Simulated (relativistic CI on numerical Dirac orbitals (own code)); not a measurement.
## What each ingredient does to the levels of Fr XLII

Base calculation: Dirac-Coulomb-Breit CI, separate exchange-only KLI orbitals for each configuration, model QED (radiative potential, 1s self-energy scaled to tabulated hydrogen-like ionisation energies), unscaled Slater integrals.

CI space (outside the closed core [Ar] 3d10): 4s2.4p6.4d10, 4s2.4p6.4d9.4f, 4s2.4p5.4d10.4f, 4s.4p6.4d10.4f, 4s2.4p6.4d9.5s, 4s2.4p6.4d9.5p, 4s2.4p6.4d9.5d, 4s2.4p5.4d10.5s, 4s2.4p6.4d9.5f, 4s2.4p5.4d10.5p, 4s2.4p6.4d9.5g, 4s2.4p6.4d9.6s, 4s2.4p5.4d10.5d, 4s.4p6.4d10.5s, 4s2.4p6.4d9.6p, 4s2.4p6.4d9.6d, 4s2.4p5.4d10.5f, 4p6.4d10.4f2, 4p6.4d9.4f3, 4p5.4d10.4f3, 4p6.4d9.4f2.5s, 4p6.4d9.4f2.5p, 4p6.4d9.4f2.5d. Double excitations out of closed p, d and f shells are left out; levels of such configurations are missing from the list, as are those of other unlisted configurations, and high levels can miss mixing partners. These lack a partner that the ground configuration has and come out too high: 4s2.4p5.4d10.5s, 4s2.4p6.4d9.5f, 4s2.4p5.4d10.5p, 4s2.4p6.4d9.5g, 4s2.4p6.4d9.6s.

Variants: (1) valence Slater integrals scaled by 0.9; (2) configuration mixing switched off. Shifts of the energy above 4s2.4p6.4d10 1S_0, in eV, for the lowest level and the first level of each name with at least 55 % of one term (blank where a level changes its place among those of its configuration and J or its character, or is not in the variant):

| Level | Base | Δ(1) | Δ(2) |
| --- | --- | --- | --- |
| 4s2.4p6.4d10 1S_0 | 0.000 | 0.000 | 0.000 |
| 4s2.4p6.4d9.4f 3P°_0 | 254.027 | +1.314 | -0.111 |
| 4s2.4p6.4d9.4f 3P°_1 | 257.818 | +1.045 | -0.113 |
| 4s2.4p6.4d9.4f 3H°_5 | 263.079 | +0.387 | -0.124 |
| 4s2.4p6.4d9.4f 3F°_3 | 267.442 | +0.007 | -0.054 |
| 4s2.4p6.4d9.4f 3H°_6 | 271.596 | +0.583 | -0.125 |
| 4s2.4p6.4d9.4f 3F°_4 | 277.979 | -0.021 | -0.044 |
| 4s2.4p6.4d9.4f 3G°_5 | 280.251 | -0.262 | -0.123 |
| 4s2.4p6.4d9.4f 3D°_1 | 286.672 | +0.031 | -0.114 |
| 4s2.4p6.4d9.4f 3H°_4 | 301.936 | +0.426 | -0.124 |
| 4s2.4p6.4d9.4f 3G°_3 | 311.092 | -0.440 | -0.115 |
| 4s2.4p6.4d9.4f 1P°_1 | 352.531 | -5.636 | -0.024 |
| 4s2.4p5.4d10.4f 3D_1 | 537.275 | +0.861 | +0.257 |
| 4s2.4p5.4d10.4f 3D_2 | 543.050 | +0.416 | +0.170 |

At this charge energies of transitions that change n are usually good to better than 1 %, and those within a shell (Δn = 0) to a few per cent.

Ionisation energy from the two ground configurations alone: base 2119.34 eV. The NIST ASD value (theoretical) is 2119 eV.

LS names give the leading component of a level, which can be under half, so a name can repeat, a term be missing and a line seem to break the LS rules.

Cost: 3 timed runs behind this took 3.4 to 3.5 s of wall time each, on one thread of Intel Xeon Platinum 8488C (Sapphire Rapids). The hosts were shared, so the times are rough.
